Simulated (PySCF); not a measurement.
A homologous series of growing length: n-germane amino/cyano. Gas-phase values, no solvent. One relaxed conformer stands for each flexible species; it need not be the lowest. Strings in code marks are SMILES.

The S1 excitation (TDA) from two functionals at the same geometries (PBE0-D3(BJ)/def2-SVP), both in PySCF: PBE-D3(BJ)/def2-TZVP and PBE0-D4/def2-TZVP. Excitations are Tamm–Dancoff values on a coarser integration grid. The basis has no diffuse functions, so Rydberg states are missing or too high.

| species | PBE-D3(BJ)/def2-TZVP (eV) | PBE0-D4/def2-TZVP (eV) |
|---|---|---|
| n = 2 (`N#[C][GeH2][GeH2][NH2]`) | 5.06 | 5.79 |
| n = 3 (`N#[C][GeH2][GeH2][GeH2][NH2]`) | 4.71 | 5.65 |
| n = 4 (`N#[C][GeH2][GeH2][GeH2][GeH2][NH2]`) | 4.43 | 5.54 |
| n = 5 (`N#[C][GeH2][GeH2][GeH2][GeH2][GeH2][NH2]`) | 4.24 | 5.43 |

Over these rows, drawn at random from the members with no instability flagged (it was tested for open shells, ions and some series alone), PBE minus PBE0-D4: mean -0.99 eV, from -1.19 eV to -0.74 eV.
